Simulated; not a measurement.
Reactions of `F[B](F)[AlH2]`.

Program: an electronic-structure code. Geometries: PBE0-D4/def2-TZVP. ΔE: electronic, gas phase. CCSD(T)/CBS is the MP2 limit (def2-TZVPP, def2-QZVPP) plus CCSD(T) − MP2 in def2-TZVPP, frozen cores. This one scheme is used for every species. DFT in def2-TZVPP. For Br, Ge, Se outer-core shells are correlated without core-valence functions, which leaves a few kJ/mol of doubt a bond. Scalar relativity is left out up to krypton. Each species was taken in one conformer, which may not be the lowest.

```tsv
reaction	CCSD(T)/CBS(def2) (kcal/mol)
`F[B](F)[AlH2]` + `C[SeH]` → `C[Se]B(F)F` + `[AlH3]`	-20.3
`F[B](F)[AlH2]` + `c1ccccc1` → `FB(F)c1ccccc1` + `[AlH3]`	-12.6
`F[B](F)[AlH2]` + `O[SiH](O)Br` → `O[SiH](Br)[O][AlH2]` + `FBF`	-48.2
`F[B](F)[AlH2]` + `C[BH][GeH3]` → `C[B]([AlH2])[GeH3]` + `FBF`	?
`F[B](F)[AlH2]` + `C[NH][AlH2]` → `C[N]([AlH2])[AlH2]` + `FBF`	-28.7
`F[B](F)[AlH2]` + H₂O → `[OH][AlH2]` + `FBF`	?
```

**Question.** Fill in the missing values. (Estimate.)

**Answer.** The program gave: `F[B](F)[AlH2]` + `C[BH][GeH3]` → `C[B]([AlH2])[GeH3]` + `FBF`: -2.2 kcal/mol; `F[B](F)[AlH2]` + H₂O → `[OH][AlH2]` + `FBF`: -41.4 kcal/mol.

Largest T1 diagnostic: 0.014, for `F[B](F)[AlH2]`.

Wall times of runs on species here: PBE0-D4/def2-TZVP vibrational analysis (12 runs), 0.8 s to 3.5 min each. They ran on 2 to 4 threads of AMD EPYC 7R13 or Arm Neoverse V1 (where recorded), plus one NVIDIA H100 GPU for one of the runs. Some shared hosts and GPUs; development build.
